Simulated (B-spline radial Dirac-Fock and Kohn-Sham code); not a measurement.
# Form factor and incoherent scattering function of Pm²⁹⁺

System: promethium as Pm²⁹⁺, [Ar] 3d10 4s2 4p2.

The run's input, task.json:

```json
{"items": [{
  "Z": 61,
  "q": 29,
  "cfg": [[1, 0, 2], [2, 0, 2], [2, 1, 6], [3, 0, 2], [3, 1, 6], [3, 2, 10], [4, 0, 2], [4, 1, 2]],
  "A": 145,
  "rrms": 4.962,
  "do": ["scatter"],
  "s": [0.0, 0.03, 0.04, 0.05, 0.06, 0.08, 0.1, 0.13, 0.16, 0.2, 0.25, 0.32, 0.4, 0.5, 0.63, 0.79, 1.0, 1.25, 1.58, 1.99, 2.5, 3.14, 3.95],
  "pz": [0, 0.1, 0.14, 0.19, 0.27, 0.38, 0.53, 0.74, 1.0, 1.4, 2.0, 2.8, 3.9, 5.4, 7.5, 11.0, 15.0, 20.0, 28.0, 40.0, 55.0],
  "hv_scatter": [2000, 5000, 8047.8, 10000, 17479.3, 20000, 50000, 1000000]
}]}
```

Launch: `python xray_run.py task.json out`

Model: Dirac-Fock densities. Program: a radial B-spline solver. f₀ is the Fourier transform of the spherical electron density, S the Waller-Hartree incoherent function, and s = sin θ/λ. The electron scattering factor follows from the Mott-Bethe formula f_e = 0.023934 Å⁻¹·(Z − f₀)/s².

```
s (Å⁻¹)      f₀       S  f_e (Å)
      0  32.000   0.000        –
   0.03  31.983   0.019  771.664
   0.04  31.969   0.033  434.261
   0.05  31.952   0.052  278.092
   0.06  31.931   0.075  193.259
   0.08  31.878   0.133  108.907
    0.1  31.810   0.206   69.864
   0.13  31.680   0.346   41.523
   0.16  31.518   0.518   27.564
    0.2  31.253   0.797   17.799
   0.25  30.849   1.213   11.546
   0.32  30.158   1.901    7.209
    0.4  29.217   2.794    4.754
    0.5  27.868   3.996    3.172
   0.63  25.937   5.576    2.114
   0.79  23.480   7.419    1.439
      1  20.408   9.609    0.972
   1.25  17.207  11.945    0.671
   1.58  13.745  14.660    0.453
   1.99  10.419  17.497    0.306
    2.5   7.620  20.348    0.204
   3.14   5.773  23.056    0.134
   3.95   4.676  25.446    0.086
```

f₀ starts at the number of electrons, 32, and has fallen to half at s ≈ 1.37 Å⁻¹. The sum of ⟨r²⟩ over the electrons is 2.596 bohr². For an ion f_e diverges as s goes to zero, because of the net charge.

Values without a named source are computed, but for edge energies of neutral atoms, which are taken from tables.
